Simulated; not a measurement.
Two members of one family (Series SiHMe2X), computed with an electronic-structure code in the gas phase. Binding counts from free atoms in the multiplicity of their measured ground term, without zero-point energy. A dash marks a value that wasn't run or was left out as unsound. The structures are stationary points that may keep the symmetry of their start.

First: SiHMe2(SiH3) (singlet, charge 0, PBE-D4/def2-SVP geometry).

Cartesian coordinates in Å:
```
Si 0.043 0.264 0.507
H 0.469 0.640 1.907
C 0.384 1.722 -0.658
H 1.458 1.997 -0.652
H -0.201 2.613 -0.351
H 0.101 1.467 -1.700
C -1.801 -0.178 0.518
H -2.008 -1.011 1.220
H -2.141 -0.488 -0.491
H -2.410 0.695 0.832
Si 1.311 -1.607 -0.161
H 2.791 -1.333 -0.078
H 0.992 -1.970 -1.590
H 1.012 -2.812 0.695
```

```
              level  HOMO (eV)  LUMO (eV)  gap (eV)  vertical IE (eV)  vertical triplet (eV)  binding per atom (eV)
   PBE-D4/def2-TZVP      -6.64      -0.46      6.18              9.47                   5.75                   3.54
revPBE-D4/def2-TZVP      -6.60      -0.37      6.23                 –                      –                   3.49
r2SCAN-D4/def2-TZVP      -6.88      -0.15      6.74              9.56                   5.84                   3.54
   PBE0-D4/def2-SVP      -7.78       0.67      8.45                 –                      –                   3.53
  PBE0-D4/def2-TZVP      -7.75       0.35      8.10              9.67                   5.97                   3.52
```

Second: SiHMe2(NMe2) (singlet, charge 0, PBE-D4/def2-SVP geometry).

```xyz
19

Si   -0.831   -0.266    0.359
H    -1.842    0.527    1.154
C    -1.631   -0.718   -1.299
H    -1.917    0.192   -1.865
H    -2.549   -1.325   -1.150
H    -0.934   -1.306   -1.933
C    -0.357   -1.845    1.279
H    -1.273   -2.421    1.526
H     0.172   -1.620    2.227
H     0.290   -2.505    0.665
N     0.580    0.776    0.214
C     0.411    2.171   -0.139
C     1.909    0.265   -0.039
H     1.150    2.813    0.396
H    -0.601    2.525    0.145
H     0.544    2.373   -1.234
H     2.001   -0.786    0.301
H     2.201    0.294   -1.121
H     2.678    0.857    0.514
```

Task: Estimate the same table for the second.

Result: 
```tsv
level	HOMO (eV)	LUMO (eV)	gap (eV)	vertical IE (eV)	vertical triplet (eV)	binding per atom (eV)
PBE-D4/def2-TZVP	-4.77	0.17	4.94	7.77	5.29	3.93
revPBE-D4/def2-TZVP	-4.73	0.27	5.00	–	–	3.85
r2SCAN-D4/def2-TZVP	-5.00	0.85	5.85	–	5.52	3.87
PBE0-D4/def2-SVP	-5.95	1.52	7.47	–	–	3.91
PBE0-D4/def2-TZVP	-6.06	0.95	7.02	7.91	5.65	3.88
```

Run times: 23 timed runs behind this (inputs of 14 to 19 atoms) needed 1.4 to 48 s of wall time each (median 4.6 s), on 2 to 4 threads of AMD EPYC 7R13 or Intel Xeon at 2.5 GHz, plus one NVIDIA H100 GPU for 11 of the runs. Among them: PBE0-D4/def2-SVP single point (2 runs), 1.4 to 2.7 s each on 2 to 4 threads, plus one NVIDIA H100 GPU for one of the runs; r2SCAN-D4/def2-TZVP single point (5 runs), 2.7 to 48 s each on 2 to 4 threads, plus one NVIDIA H100 GPU for 2 of the runs. Launch command of the longest: `dft run in.yaml --threads 4 --pin off --events-out ev --progress --plain --max-ram 3916MiB`. The times give a sense of scale, and aren't a controlled comparison. The hosts and some GPUs were shared, so the times are rough. The program was a development build.
